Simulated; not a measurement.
`FC[S][AlH2]` + `CBC` → `C[B](C)[AlH2]` + `FCS`  (formal exchange of groups at the Al–S bond)

Computed with an electronic-structure code on PBE0-D4/def2-TZVP structures; ΔE is electronic, products minus reactants. CBS: MP2 limit from def2 TZ/QZ plus the TZ coupled-cluster correction, frozen cores. Functionals use def2-TZVPP. B3LYP here is the variant with VWN-RPA as its local correlation; programs differ in this. One conformer a species, not always the lowest. Close contacts that the SMILES don't draw, and that count in the energies: Al···F 2.00 Å in `FC[S][AlH2]`.

```
       level  ΔE (kJ/mol)
    B3LYP-D4        155.2
CAM-B3LYP-D4        160.2
   CAM-B3LYP        159.8
     LC-ωPBE        159.0
```

(1) What does CCSD(T)/CBS give? (An estimate is asked.)

Largest T1 diagnostic among the species: 0.012.

Answers

(1) The calculation gave: +164.3 kJ/mol. The listed levels differ from it by -9.1, -4.1, -4.5, -5.3 kJ/mol.

From PBE to PBE0 (25 % exact exchange), in def2-TZVPP and without D4, ΔE moves by +6.2 kJ/mol. Leaving LDA and LC-ωPBE aside and taking each functional with its dispersion term where it has one, the values, not all of them listed here, spread over 23.0 kJ/mol, from revPBE-D4 to ωB97M-V. LDA lies +4.9 kJ/mol from PBE without D4.

CCSD(T)/CBS has its own doubt, a few kJ/mol and more with outer-core shells, so smaller differences from it don't rank the levels.

Wall-clock times of runs on species here (6 to 12 atoms): LC-wPBE/def2-TZVPP single point (3 runs), 1.1 to 4.2 s each; PBE0-D4/def2-TZVPP single point (4 runs), 1.2 to 4.4 s each; wB97M-V/def2-TZVPP single point (4 runs), 4.5 to 19 s each; PBE0-D4/def2-TZVP vibrational analysis (4 runs), 38 s to 3.7 min each. They ran on 2 threads of AMD EPYC 9R45 or Arm Neoverse V1 (where recorded). Some hosts were shared, and the program was a development build.
